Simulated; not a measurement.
CH3B, SMILES `B[CH]` (charge 0, multiplicity 3).

Z-matrix (Å, degrees):
```
B
C 1 1.4964
H 2 1.0822 1 144.83
H 1 1.1964 2 120.80 3 -179.98
H 1 1.2017 4 119.30 2 -180.00
```
Charge 0, spin multiplicity 3.

Q: Give the CASSCF energy and the corrected energy for frozen-core SC-NEVPT2@CASSCF(2e,2o)/cc-pVTZ // PBE0-D3(BJ)/def2-TZVP.

A: 
```yaml
CASSCF energy: -64.2084 Ha
corrected_energy: -64.4239 Ha
```
